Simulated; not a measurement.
Effect of the nuclear size on the protactinium ion Pa32+, [Kr] 4d10 4f13. Method: Dirac Kohn-Sham, LDA (Slater exchange, Perdew-Wang correlation), spin-unpolarised, spherical densities, finite nucleus; open shells are shared between the two j in proportion to 2j + 1; Fermi nuclear charge, rms radius 5.6995 fm; computed with a radial shooting solver on a logarithmic mesh with Libxc functionals. The rms radius is varied about that value; shifts are against it.

| rms radius (fm) | total energy shift (eV) | density at nucleus (e/bohr^3) | 1s1/2 shift (meV) | 2s1/2 shift (meV) | 4s1/2 shift (meV) | 4p1/2 shift (meV) | 4f7/2 shift (meV) | 5s1/2 (empty) shift (meV) | 5p1/2 (empty) shift (meV) |
|---|---|---|---|---|---|---|---|---|---|
| 4.6109 | -114 | 6.389e+06 | -44300 | -7390 | -487 | -36.2 | 9.12 | -161 | -12.7 |
| 5.5171 | -19.8 | 5.788e+06 | -7710 | -1290 | -84.9 | -6.33 | 1.59 | -28.1 | -2.22 |
| 5.6995 | 0 | 5.685e+06 | 0.000 | 0.000 | 0.000 | 0.000 | 0.000 | 0.000 | 0.000 |
| 5.8705 | 18.8 | 5.593e+06 | 7330 | 1220 | 80.7 | 6.03 | -1.51 | 26.7 | 2.11 |
| 6.2979 | 66.9 | 5.38e+06 | 26100 | 4350 | 287 | 21.5 | -5.37 | 95.0 | 7.53 |

Slopes of the eigenvalues against <r^2> in GHz/fm^2, as finite differences over the two radii next to the reference (eigenvalue slopes, not the field-shift constants of lines): 1s1/2 904000, 2s1/2 151000, 4s1/2 9940, 4p1/2 743, 4f7/2 -186, 5s1/2 (empty) 3290, 5p1/2 (empty) 260.

Cost: 5 timed runs behind this took 0.13 s of wall time each, on one thread (processor not recorded).
